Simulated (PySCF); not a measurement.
Q: What does the PBE0-D3(BJ)/def2-SVP structure of InChI=1S/C2H7BN2/c1-3(5)2-4/h3H,1,5H3/t3-/m1/s1 look like in three dimensions?

A: 
```xyz
12
C2H7BN2 angstrom
C      1.5875   -0.4804    1.5697
B      0.8595    0.4109    0.4478
N     -0.6186   -0.2363    0.1552
C      0.5305    1.8925    0.9074
N      0.2424    2.9646    1.2472
H      1.7526   -1.5209    1.2398
H      1.0425   -0.5101    2.5296
H      2.5821   -0.0618    1.7889
H      1.4166    0.4099   -0.6421
H     -1.1284    0.3050   -0.5451
H     -1.1863   -0.2587    1.0054
H     -0.5247   -1.1936   -0.1874
```

Any rigid rotation of these coordinates is as good. Atoms count from 1 in this order. The 2 B–C bonds span 1.586 Å (B2–C4, drawn single) to 1.607 Å (C1–B2, drawn single), a spread of 0.021 Å. B2 (four-coordinate boron) is distorted tetrahedral (angles from 103.5° to 114.5°). N3 (nitrogen bonded to B and 3 H) is tetrahedral (angles from 107.7° to 111.3°).

Bonds between heavy atoms (Å): C1–B2 1.607, B2–N3 1.640, B2–C4 1.586, C4≡N5 1.161.

Method used: PBE0-D3(BJ)/def2-SVP geometry optimisation, gas phase (PySCF 2.14.0).

Point group: C1 (no symmetry element, even within 0.4 Å). Stationary, but not proved a minimum.

Timing: the PBE0-D3(BJ)/def2-SVP geometry optimisation behind this (12 atoms in its input) took 37 s of wall time on one thread of Arm Neoverse V1, with a peak memory of 0.43 GiB. The host was shared, so the time is rough.
